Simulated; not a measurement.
The neodymium ion Nd2+, 58 electrons, occupied as [Xe] 4f2 5f2 (not the ground configuration). Method: scalar-relativistic Kohn-Sham, BLYP, spin-polarised, spherical densities, point nucleus; open shells are filled with parallel spins first (spin-orbit coupling, left out, can overturn this in heavy ions); computed with a radial shooting solver on a logarithmic mesh with Libxc functionals.

Radial electron density D(r) = 4 pi r^2 rho(r):

| r (bohr) | D(r) (e/bohr) | spin D(r) |
|---|---|---|
| 0.0009779 | 3.061 | -0.00000200 |
| 0.001336 | 5.137 | -0.00000336 |
| 0.001825 | 8.484 | -0.00000554 |
| 0.002493 | 13.71 | -0.00000897 |
| 0.003406 | 21.52 | -0.0000141 |
| 0.004654 | 32.44 | -0.0000216 |
| 0.006358 | 46.32 | -0.0000320 |
| 0.008616 | 61.10 | -0.0000460 |
| 0.01177 | 73.86 | -0.0000685 |
| 0.01608 | 79.35 | -0.000112 |
| 0.02197 | 75.75 | -0.000212 |
| 0.03001 | 69.99 | -0.000435 |
| 0.041 | 75.75 | -0.000876 |
| 0.05602 | 95.08 | -0.00161 |
| 0.07592 | 104.5 | -0.00231 |
| 0.1037 | 88.22 | 0.000615 |
| 0.1417 | 77.79 | 0.0288 |
| 0.1936 | 90.50 | 0.156 |
| 0.2645 | 73.91 | 0.527 |
| 0.3613 | 37.92 | 1.24 |
| 0.4936 | 38.23 | 2.05 |
| 0.6689 | 35.72 | 2.30 |
| 0.9139 | 17.39 | 1.77 |
| 1.248 | 10.06 | 0.931 |
| 1.706 | 6.125 | 0.338 |
| 2.33 | 1.896 | 0.249 |
| 3.183 | 0.5915 | 0.424 |
| 4.349 | 0.5076 | 0.503 |
| 5.894 | 0.2911 | 0.291 |
| 8.052 | 0.06327 | 0.0633 |
| 11 | 0.003990 | 0.00399 |

D(r) has 4 maxima, at r = 0.0165, 0.0729, 0.205, 0.561 bohr, and minima at 0.0315, 0.135, 0.411 bohr, inside which lie 1.95, 11.19, 29.05 electrons.

Time and hardware: the calculation behind this took 0.27 s of wall time on one thread (processor not recorded).
